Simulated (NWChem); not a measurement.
System: BNH4OCl2; SMILES of its parts N.OB(Cl)Cl

Excerpt of the output:

```
             Northwest Computational Chemistry Package (NWChem) 7.3.0
             --------------------------------------------------------

 C1  symmetry detected

                             Geometry "geometry" -> ""
                             -------------------------

 Output coordinates in angstroms (scale by  1.889725989 to convert to a.u.)

  No.       Tag          Charge          X              Y              Z
 ---- ---------------- ---------- -------------- -------------- --------------
    1 B                    5.0000    -0.30564123    -0.00012465     0.15917935
    2 Cl                  17.0000     0.73631874     1.53541006     0.00953760
    3 Cl                  17.0000     0.73646704    -1.53510468     0.00822814
    4 O                    8.0000    -1.24655610    -0.00095524     1.18885133
    5 H                    1.0000    -0.82813688    -0.01139323     2.05401100
    6 N                    7.0000    -1.21186188     0.00129993    -1.18124794
    7 H                    1.0000    -1.80471159    -0.83195237    -1.19089199
    8 H                    1.0000    -0.61911178     0.00062198    -2.01241338
    9 H                    1.0000    -1.80170990     0.83669800    -1.19069496

 Effective nuclear repulsion energy (a.u.)     285.6867676636

                                 NWChem DFT Module
                                 -----------------

 Summary of "ao basis" -> "ao basis" (spherical)
 ------------------------------------------------------------------------------
       Tag                 Description            Shells   Functions and Types
 ---------------- ------------------------------  ------  ---------------------
 B                           6-31g*                  6       14   3s2p1d
 Cl                          6-31g*                  8       18   4s3p1d
 O                           6-31g*                  6       14   3s2p1d
 H                           6-31g*                  2        2   2s
 N                           6-31g*                  6       14   3s2p1d

            General Information
            -------------------
          SCF calculation type: DFT
          Wavefunction type:  closed shell.
          No. of atoms     :     9
          No. of electrons :    58
           Alpha electrons :    29
            Beta electrons :    29
          Charge           :     0
          Spin multiplicity:     1
          Use of symmetry is: off; symmetry adaption is: off
          Maximum number of iterations: 150
          AO basis - number of functions:    86
                     number of shells:    42
          Convergence on energy requested:  1.00D-06
          Convergence on density requested:  1.00D-05
          Convergence on gradient requested:  5.00D-04

              XC Information
              --------------
                         PBE0 Method XC Functional
                     Hartree-Fock (Exact) Exchange  0.250
          PerdewBurkeErnzerhof Exchange Functional  0.750
            Perdew 1991 LDA Correlation Functional  1.000 local
           PerdewBurkeErnz. Correlation Functional  1.000 non-local

             Grid Information
             ----------------
          Grid used for XC integration:  medium
          Radial quadrature: Mura-Knowles
          Angular quadrature: Lebedev.
          Tag              B.-S. Rad. Rad. Pts. Rad. Cut. Ang. Pts.
          ---              ---------- --------- --------- ---------
          B                   0.85       49           7.0       434
          Cl                  1.00       88          10.0       590
          O                   0.60       49           9.0       434
          H                   0.35       45          10.0       434
          N                   0.65       49           9.0       434
          Grid pruning is: on
          Number of quadrature shells:   503
          Spatial weights used:  Erf1

      Superposition of Atomic Density Guess
      -------------------------------------

 Sum of atomic energies:       -1074.46827456

      Non-variational initial energy
      ------------------------------

 Total energy =   -1076.377351
 1-e energy   =   -2050.354347
 2-e energy   =     688.290229
 HOMO         =      -0.403873
 LUMO         =       0.113257

   convergence    iter        energy       DeltaE   RMS-Dens  Diis-err
 ---------------- ----- ----------------- --------- --------- ---------
 d= 0,ls=0.0,diis     1  -1077.1664304628 -1.36D+03  1.63D-02  8.34D-01
 d= 0,ls=0.0,diis     2  -1077.1650962099  1.33D-03  8.51D-03  9.69D-01
 d= 0,ls=0.0,diis     3  -1077.2650442526 -9.99D-02  1.36D-03  2.80D-02
 d= 0,ls=0.0,diis     4  -1077.2674878653 -2.44D-03  6.18D-04  2.50D-03
 d= 0,ls=0.0,diis     5  -1077.2677866536 -2.99D-04  1.39D-04  1.83D-04
  Resetting Diis
 d= 0,ls=0.0,diis     6  -1077.2678076232 -2.10D-05  2.62D-05  5.18D-06
 d= 0,ls=0.0,diis     7  -1077.2678082079 -5.85D-07  1.05D-05  5.64D-07
 d= 0,ls=0.0,diis     8  -1077.2678081811  2.68D-08  5.89D-06  8.40D-07

         Total DFT energy =    -1077.267808181119
      One electron energy =    -2054.932653271840
           Coulomb energy =      769.214875883970
    Exchange-Corr. energy =      -77.236798456808
 Nuclear repulsion energy =      285.686767663559

 Numeric. integr. density =       58.000028186681

                       DFT Final Molecular Orbital Analysis
                       ------------------------------------

 Vector   27  Occ=2.000000D+00  E=-3.066272D-01
              MO Center=  4.7D-01, -8.8D-03,  1.0D-01, r^2= 3.7D+00
   Bfn.  Coefficient  Atom+Function         Bfn.  Coefficient  Atom+Function
  ----- ------------  ---------------      ----- ------------  ---------------
    41      0.465406  3 Cl pz                23      0.461835  2 Cl pz
    45      0.258367  3 Cl pz                27      0.256368  2 Cl pz
    53     -0.216382  4 O  px                37     -0.182908  3 Cl pz
    19     -0.181519  2 Cl pz                57     -0.165664  4 O  px
    72      0.104859  6 N  s                  9      0.083362  1 B  pz

 Vector   28  Occ=2.000000D+00  E=-2.931140D-01
              MO Center=  3.5D-01,  1.5D-02,  1.9D-01, r^2= 3.8D+00
   Bfn.  Coefficient  Atom+Function         Bfn.  Coefficient  Atom+Function
  ----- ------------  ---------------      ----- ------------  ---------------
    23      0.357508  2 Cl pz                41     -0.351469  3 Cl pz
    22     -0.297143  2 Cl py                40     -0.295885  3 Cl py
    54     -0.285234  4 O  py                58     -0.212520  4 O  py
    27      0.208528  2 Cl pz                45     -0.205046  3 Cl pz
    26     -0.169299  2 Cl py                44     -0.168523  3 Cl py

 Vector   29  Occ=2.000000D+00  E=-2.781940D-01
              MO Center=  4.3D-01,  7.5D-03,  1.9D-01, r^2= 3.8D+00
   Bfn.  Coefficient  Atom+Function         Bfn.  Coefficient  Atom+Function
  ----- ------------  ---------------      ----- ------------  ---------------
    21      0.364379  2 Cl px                39     -0.362170  3 Cl px
    54      0.271511  4 O  py                22     -0.263349  2 Cl py
    40     -0.263433  3 Cl py                58      0.212276  4 O  py
    25      0.206729  2 Cl px                43     -0.205543  3 Cl px
    23     -0.200029  2 Cl pz                41      0.197386  3 Cl pz

 Vector   30  Occ=0.000000D+00  E= 3.540411D-02
              MO Center= -1.4D+00,  1.2D-03, -1.4D+00, r^2= 3.6D+00
   Bfn.  Coefficient  Atom+Function         Bfn.  Coefficient  Atom+Function
  ----- ------------  ---------------      ----- ------------  ---------------
    72      1.505981  6 N  s                 84     -0.886289  8 H  s
    82     -0.856496  7 H  s                 86     -0.856027  9 H  s
    75     -0.347231  6 N  pz                 6      0.321297  1 B  s
    73     -0.256380  6 N  px                68      0.217101  6 N  s
    66     -0.212597  5 H  s                 56      0.190273  4 O  s

 Vector   31  Occ=0.000000D+00  E= 9.197285D-02
              MO Center= -7.3D-01,  3.1D-03, -8.1D-01, r^2= 5.0D+00
   Bfn.  Coefficient  Atom+Function         Bfn.  Coefficient  Atom+Function
  ----- ------------  ---------------      ----- ------------  ---------------
    84      1.143228  8 H  s                  6     -0.926525  1 B  s
    86     -0.724139  9 H  s                 82     -0.698080  7 H  s
    73     -0.563735  6 N  px                66      0.504737  5 H  s
    75      0.449362  6 N  pz                 7     -0.440840  1 B  px
    42      0.410110  3 Cl s                 24      0.399732  2 Cl s

 Vector   32  Occ=0.000000D+00  E= 9.465221D-02
              MO Center= -1.7D+00, -2.8D-03, -1.1D+00, r^2= 3.2D+00
   Bfn.  Coefficient  Atom+Function         Bfn.  Coefficient  Atom+Function
  ----- ------------  ---------------      ----- ------------  ---------------
    82      1.308540  7 H  s                 86     -1.294177  9 H  s
    74      0.915657  6 N  py                70      0.376188  6 N  py
     8      0.332588  1 B  py                24     -0.211109  2 Cl s
     4      0.202610  1 B  py                42      0.199136  3 Cl s
    25      0.169547  2 Cl px                43     -0.164835  3 Cl px

     Multipole analysis of the density
     ---------------------------------

     L   x y z        total         alpha         beta         nuclear
     -   - - -        -----         -----         ----         -------
     0   0 0 0     -0.000000    -29.000000    -29.000000     58.000000

     1   1 0 0     -1.727574     -0.863787     -0.863787     -0.000000
     1   0 1 0     -0.005933     -0.002966     -0.002966     -0.000000
     1   0 0 1     -1.211020     -0.605510     -0.605510      0.000000

[...]
```

Level: PBE0/6-31G* (spherical d), vertical spin-unrestricted ions. Coordinates come from a PBE0/def2-SVP optimisation.

Reconstruct the input file.

Several could match; the one computed here: the input that was run:
```
start job
memory heap 200 mb stack 900 mb global 1100 mb
geometry units angstroms noautoz
  B     -0.311474     0.000218     0.164478
  Cl     0.791998     1.488225    -0.020251
  Cl     0.671106    -1.578355     0.077395
  O     -1.264442     0.069796     1.180626
  H     -0.857568     0.071379     2.051336
  N     -1.200168    -0.006903    -1.187615
  H     -1.825242    -0.816269    -1.178540
  H     -0.597599    -0.057910    -2.010110
  H     -1.756458     0.850106    -1.232077
end
basis spherical
  B library 6-31g*
  Cl library 6-31g*
  O library 6-31g*
  H library 6-31g*
  N library 6-31g*
end
dft
  xc pbe0
  iterations 150
  vectors input atomic output neutral.movecs
end
task dft energy
charge 1
dft
  odft
  mult 2
  vectors input atomic output cation.movecs
end
task dft energy
```
